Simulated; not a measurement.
Reaction (ligand exchange at the Si–O bond): `C[Si](F)(Cl)[O][AlH2]` + HBr → `C[Si](F)(Cl)Br` + `[OH][AlH2]`

Program: an electronic-structure code. Geometries: PBE0-D4/def2-TZVP. ΔE: electronic, gas phase. CBS: MP2 limit from def2 TZ/QZ plus the TZ coupled-cluster correction, frozen cores. This one scheme is used for every species. Functionals use def2-TZVPP. For Br outer-core shells are correlated without core-valence functions, which leaves a few kJ/mol of doubt a bond. Scalar relativity is left out up to krypton. One conformer a species, not always the lowest.

| level | ΔE (kcal/mol) | difference from CCSD(T)/CBS |
| --- | --- | --- |
| PBE0-D4 | 9.4 | -1.5 |
| ωB97X-V | 11.1 | 0.2 |
| ωB97M-V | 10.8 | -0.1 |
| HF/def2-TZVPP | 15.6 | 4.7 |
| MP2/def2-TZVPP | 10.7 | -0.2 |
| CCSD(T)/def2-TZVPP | 12.4 | 1.5 |
| HF/def2-QZVPP | 16.1 | 5.2 |
| HF/CBS(def2) | 16.2 | 5.3 |
| MP2/CBS(def2) | 9.2 | -1.7 |
| CCSD/CBS(def2) | 11.6 | 0.7 |
| CCSD(T)/CBS | 10.9 | 0 |

Largest T1 diagnostic among the species: 0.012.

In def2-TZVPP, CCSD(T) changes the Hartree–Fock value by −3.2 kcal/mol (the triples alone add −0.7 kcal/mol) and MP2 changes it by −4.9 kcal/mol. From PBE to PBE0 (25 % exact exchange), in def2-TZVPP and without D4, ΔE moves by +1.5 kcal/mol.

CCSD(T)/CBS has its own doubt, a few kJ/mol and more with outer-core shells, so smaller differences from it don't rank the levels.

Wall-clock times of runs on species here (2 to 11 atoms): B97M-V/def2-TZVPP single point (3 runs), 1.4 to 11 s each; CCSD(T)/def2-TZVPP single point (4 runs), 0.89 s to 7 min each. They ran on 2 to 4 threads of AMD EPYC 7R13 or Arm Neoverse V1 (where recorded). Some hosts were shared, and the program was a development build.
